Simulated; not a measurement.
All-electron atom: U+ in [Rn] 5f(up 2.25, down 0.75) 7s2 (fractional occupations, a model configuration). All-electron calculation, non-relativistic Kohn-Sham, PBE, spin-polarised, spherical densities, point nucleus; relativity is left out, which matters for an element this heavy. Program: a radial shooting solver on a logarithmic mesh with Libxc functionals.

Unscreened Slater integrals over Kohn-Sham orbitals (cm^-1). They are taken over the spin-up orbitals.

integral    value
F0(7s,7s)   47821
F0(7s,5f)   60703
G3(7s,5f)  2897.8
F0(7s,6p)   58559
G1(7s,6p)  4272.6
F0(5f,5f)  155120
F2(5f,5f)   77349
F4(5f,5f)   50439
F6(5f,5f)   36988
F0(5f,6p)  120140
F2(5f,6p)   52105
G2(5f,6p)   32387
G4(5f,6p)   24299
F0(6p,6p)  105440
F2(6p,6p)   57923

Derived for the open shells (J is the average intra-shell exchange parameter used in DFT+U). 5f: F4/F2 = 0.652, F6/F2 = 0.478, J = (286 F2 + 195 F4 + 250 F6)/6435 = 6403 cm^-1.

Cost: the calculation behind this took 0.19 s on one thread (processor not recorded).
